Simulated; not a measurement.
Question: The mean radii <r> (bohr) of the occupied orbitals of an atom or ion are listed with their occupations. Calculated with a radial shooting solver on a logarithmic mesh with Libxc functionals: scalar-relativistic Kohn-Sham, PBE, spin-polarised, spherical densities, finite nucleus; Fermi nuclear charge, rms radius of each element as measured or else 0.836 A^(1/3) + 0.57 fm.

| orbital | occ. | <r> |
|---|---|---|
| 1s down | 1 | 0.01281 |
| 1s up | 1 | 0.01281 |
| 2s up | 1 | 0.05373 |
| 2s down | 1 | 0.05373 |
| 2p up | 3 | 0.05067 |
| 2p down | 3 | 0.05066 |
| 3s up | 1 | 0.1384 |
| 3s down | 1 | 0.1383 |
| 3p up | 3 | 0.1434 |
| 3p down | 3 | 0.1432 |
| 3d up | 5 | 0.1306 |
| 3d down | 5 | 0.1305 |
| 4s up | 1 | 0.2892 |
| 4s down | 1 | 0.2895 |
| 4p up | 3 | 0.3092 |
| 4p down | 3 | 0.3096 |
| 4d up | 5 | 0.3132 |
| 4d down | 5 | 0.3138 |
| 4f up | 5 | 0.2932 |
| 5s up | 1 | 0.5349 |
| 5s down | 1 | 0.5362 |
| 5p up | 3 | 0.5761 |
| 5p down | 3 | 0.5774 |
| 6s up | 1 | 0.8759 |
| 6s down | 1 | 0.8772 |

Name the element and its charge. Open shells, if any, are filled with parallel spins first.

Answer: Z = 96, curium, charge +35: Cm35+ in [Xe] 4f5 6s2. The 1s radius gives Z: for a bare nucleus <r> = (2 gamma + 1)/(2Z) with gamma = sqrt(1 - (Z/c)^2), 0.01264 bohr for Z = 96, and screening makes it slightly larger (0.01281 here). The occupations add up to 61, and the charge is Z minus that.

Timing: the calculation behind this needed 0.28 s of wall time on one thread (processor not recorded).
